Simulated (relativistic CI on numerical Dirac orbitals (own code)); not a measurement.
# Cm2+ (5f8) in a crystal field

Calculated by Dirac-Coulomb-Breit CI, orbitals from a KLI potential per configuration, model QED (radiative potential, 1s self-energy scaled to tabulated hydrogen-like ionisation energies), valence Slater integrals scaled by 0.85, one configuration in a parametric crystal field (own radial code).

Field parameters in Wybourne normalisation. The field is a parameter set, without covalency.

S and J are read from ⟨S²⟩ = S(S + 1) and ⟨J²⟩ = J(J + 1) of each level; they are not fictitious spins.

D3h, B20 = 1120, B40 = 380, B60 = -770, B66 = 1140 cm⁻¹, the lowest 10 levels:

```tsv
E (cm⁻¹)	Degeneracy	S	J
0.0	1	2.79	5.99
1.5	1	2.79	5.99
125	2	2.79	5.99
271	2	2.79	5.99
384	1	2.79	5.99
434	1	2.79	6.00
514	2	2.79	6.00
575	2	2.79	6.00
596	1	2.79	6.00
3802	2	2.76	4.58
```

D3h, B20 = 1690, B40 = -220, B60 = 170, B66 = 710 cm⁻¹, the lowest 16 levels:

```csv
E (cm⁻¹),Degeneracy,S,J
0.0,1,2.79,6.00
0.6,1,2.79,6.00
284,2,2.79,5.99
511,2,2.79,5.99
666,1,2.79,5.99
706,1,2.79,6.00
810,2,2.79,6.00
883,2,2.79,6.00
907,1,2.79,6.00
3959,1,2.76,4.55
3992,2,2.78,4.64
4110,2,2.85,4.95
4291,1,2.77,4.64
4331,2,2.76,4.60
4430,2,2.76,4.58
4527,1,2.86,4.99
```

The next free-ion level lies 3788 cm⁻¹ above the lowest; the field splits the ground level into components whose J stays near 6 as long as their spread is small against that gap.

Levels of this model without a field, named by their leading LS term: 7F_6 0, 7F_5 3788, 7F_4 3925, 7F_3 6105, 7F_2 6730, 7F_1 7738, 7F_0 7994, 5D_4 13623 cm⁻¹.
